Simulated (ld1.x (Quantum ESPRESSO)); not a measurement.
## Pseudopotential generation for Au (Z = 79): ultrasoft, PBEsol, scalar-relativistic.

Au (Z = 79), ultrasoft, made with ld1.x (Quantum ESPRESSO) 7.5 (PBEsol, scalar-relativistic). Core [Xe], reference 4f14 5d10 6s1 6p0. Waves: 6s (bound): rcut 1.75, rcutus 2.00 bohr; 6s channel at 1.2 Ry: rcut 1.75, rcutus 2.00 bohr; 6p (bound, empty): rcut 3.15, rcutus 3.50 bohr; 6p channel at 0.7 Ry: rcut 3.15, rcutus 3.50 bohr; 5d (bound): rcut 2.00, rcutus 2.35 bohr; 5d channel at 1.3 Ry: rcut 2.00, rcutus 2.35 bohr; 4f (bound): rcut 0.75, rcutus 0.95 bohr; 4f channel at -5.55 Ry: rcut 0.75, rcutus 0.95 bohr. Local part: all-electron potential smoothed inside 0.80 bohr (lloc = -1). Core correction: a·sin(br)/r model core inside 0.70 bohr. Augmentation charge: built from norm-conserving waves at rcut, not smoothed further.

Question: Does the generator finish with these settings?

Answer: No. ld1.x (Quantum ESPRESSO) 7.5 stopped with "compute_chi: chi too large beyond r_c": the function χ = (ε − T − V_loc)φ does not vanish beyond the cutoff radius.

Time and hardware: the run behind this lasted 0.21 s of wall time on one thread (processor not recorded).
